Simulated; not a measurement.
The same hydrolysis along the group Mg, Zn, Cd.

Gas-phase electronic energies from the program, PBE0-D4/def2-TZVP geometries. CCSD(T)/CBS adds triple-zeta CCSD(T) − MP2 to the extrapolated MP2 energy (def2 sets, frozen cores). This one scheme is used for every species. DFT in def2-TZVPP. Elements past krypton have def2 core potentials. For Cd, Mg outer-core shells are correlated without core-valence functions, which leaves a few kJ/mol of doubt a bond. Scalar relativity is left out up to krypton. One conformer a species, not always the lowest.

```csv
reaction,PBE0-D4 (kJ/mol),MP2/CBS(def2) (kJ/mol),CCSD(T)/CBS(def2) (kJ/mol)
`[SH][Mg][Cl]` + H₂O → `[OH][Mg][SH]` + HCl,87,80,81
`[SH][Zn][Cl]` + H₂O → `[OH][Zn][SH]` + HCl,100,97,98
`[SH][Cd][Cl]` + H₂O → `[OH][Cd][SH]` + HCl,121,119,118
```

Largest T1 diagnostic: 0.016, for `[OH][Zn][SH]`.

Wall times of runs on species here: PBE0-D4/def2-TZVP vibrational analysis (8 runs), 0.8 to 43 s each. They ran on 2 to 4 threads of various AMD EPYC, Arm Neoverse and Intel Xeon processors (where recorded). Some shared hosts; development build.
